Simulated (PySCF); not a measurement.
Ionisation of phenol

Parent: `Oc1ccccc1` (C6H6O). Non-hydrogen atoms are numbered in `[OH:1][c:2]1[cH:3][cH:4][cH:5][cH:6][cH:7]1`. These are map numbers, not IUPAC locants.

Computed at ωB97X-D3(BJ)/ma-def2-TZVP // PBE0-D3(BJ)/def2-SVP with PySCF (density fitting, grid level 2). The prefix ma- adds one diffuse s and one diffuse p function on all atoms but H. Zero-point and thermal terms (298.15 K, 1 bar) come from unscaled PBE0-D3(BJ)/def2-SVP harmonic frequencies, with soft modes damped to free rotors in the entropy.

Frontier levels of the parent: HOMO -8.72 eV, LUMO 1.08 eV.

Oxidation to the radical cation:
- Vertical ionisation energy (electronic): 8.54 eV
- Adiabatic ionisation energy (with zero-point energy): 8.35 eV
- Adiabatic, electronic part: 8.36 eV
- Vertical gap at the product's structure: 8.12 eV
- Inner reorganisation energy (four-point): 423 meV
- Relaxation of product / of parent: 183 / 240 meV
- ⟨S²⟩ of the product: 0.779
- Largest spin populations: C5 0.45, C2 0.21, O1 0.19, C3 0.19
- Largest changes of atomic charge: C5 0.17, O1 0.17, C2 0.12, C3 0.09
- Distances that move most (Å): O1–C2 1.350 → 1.297; C2–C3 1.399 → 1.436; C2–C7 1.399 → 1.431; C5–C6 1.393 → 1.423
- Potential in acetonitrile: 6.15 V absolute, 1.60 V against Fc+/Fc computed at 4.54 V (solvation -26 → -237 kJ/mol)

Solvents are IEF-PCM continua (electrostatics only, gas-phase structures); absolute potentials refer to an electron at rest in vacuum. Fc+/Fc in acetonitrile, 4.54 V, is ωB97X-D3(BJ)/ma-def2-TZVP on PBE0-D3(BJ)/def2-SVP structures with GFN2-xTB thermal terms. Benchmark calculations put it near 5.0 V in acetonitrile and DMSO, so it is about 0.5 V low, and the value against it can read up to that much too high.

Measured values (NIST Chemistry WebBook, evaluated or the median of agreeing entries): vertical ionisation energy 8.68 eV (computed 8.54, difference -0.14); adiabatic ionisation energy 8.49 eV (computed 8.35, difference -0.14).

Hardware: 1 thread of Arm Neoverse V1, shared with other jobs. Command: `OMP_NUM_THREADS=1 python redox_run.py task.json out`. Structures, frequencies and single points: 19 min.

Differences come from unrounded values, so a last digit can differ from that of the printed terms.
